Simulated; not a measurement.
All-electron atom: Es10+ in [Xe] 4f14 5d9 5f5 6s2 6p5 (not the ground configuration).

Calculated with a radial shooting solver on a logarithmic mesh with Libxc functionals: scalar-relativistic Kohn-Sham, PBE, spin-polarised, spherical densities, finite nucleus; open shells are filled with parallel spins first (spin-orbit coupling, left out, can overturn this in heavy ions); Fermi nuclear charge, rms radius 5.85 fm (estimated from 0.836 A^(1/3) + 0.57 fm).

Energy parts (Ry):
part                        energy
total                  -67525.7997
kinetic                 82075.0031
electron-nucleus      -172209.4327
Hartree                 23674.1050
exchange-correlation    -1065.4751

Orbitals (lengths in bohr, moments of r in powers of bohr; r(max) is where P^2 peaks; r(90%) holds 90 % of the orbital's charge):
orbital  occ.  eigenvalue (Ry)   <1/r>       <r^4>    r(max)  r(90%)
1s up       1        -10228.93   140.8   1.312e-07  0.007065  0.0228
1s down     1        -10228.93   140.8   1.312e-07  0.007065  0.0228
2s up       1        -1979.636   33.25  0.00001729   0.04297  0.0802
2s down     1        -1979.611   33.25  0.00001729   0.04297  0.0802
2p up       3        -1601.482   26.56  0.00001707   0.03757  0.0799
2p down     3        -1601.457   26.56  0.00001707   0.03757  0.0799
3s up       1        -521.5488   12.16   0.0006076    0.1223   0.195
3s down     1        -521.4634   12.17   0.0006075    0.1223   0.194
3p up       3        -418.3115   10.31   0.0007701    0.1269   0.207
3p down     3        -418.2204   10.31   0.0007699    0.1269   0.207
3d up       5        -338.5628   9.474   0.0006013    0.1042   0.195
3d down     5        -338.4823   9.475   0.0006011    0.1042   0.195
4s up       1        -148.3035   5.335     0.01180    0.2712   0.406
4s down     1        -148.2347   5.334     0.01180    0.2712   0.406
4p up       3        -114.6471   4.597     0.01705    0.2934   0.446
4p down     3        -114.5877   4.596     0.01703    0.2935   0.445
4d up       5        -84.26483   4.148     0.02095    0.2958   0.471
4d down     5        -84.19677   4.148     0.02089    0.2959   0.471
4f up       7        -53.38145   3.811     0.02141    0.2532   0.475
4f down     7        -53.28586   3.812     0.02129    0.2533   0.474
5s up       1        -44.15837   2.476      0.1887    0.5522   0.808
5s down     1        -43.84668   2.485      0.1870    0.5511   0.806
5p up       3        -33.27372   2.122      0.3087    0.6160   0.915
5p down     3        -32.89758   2.130      0.3063    0.6146   0.913
5d up       5        -22.68765   1.814      0.5381    0.6824    1.06
5d down     4        -22.27412   1.819      0.5376    0.6806    1.06
6s up       1        -15.68613   1.179       2.865     1.098    1.59
6s down     1        -15.34721   1.169       2.949     1.102    1.61
5f up       5        -12.57568   1.425       1.384    0.7895    1.35
6p up       3        -12.35503  0.9994       5.122     1.264    1.84
5f down     0        -12.16444   1.421       1.437    0.7881    1.36
6p down     2        -12.08437  0.9864       5.334     1.271    1.86

The highest occupied level is 6p down at -164.42 eV. The configuration is held as typed, so some empty levels lie below it. The spin density at the nucleus is -53.0 e/bohr^3 (1s -5.3, 2s -12.7, 3s -31.0, 4s 41.1, 5s -134.8, 6s 89.7). Spin moment in Bohr magnetons: 7.

Cost: the calculation behind this took 0.4 s (wall time) on one thread (processor not recorded).
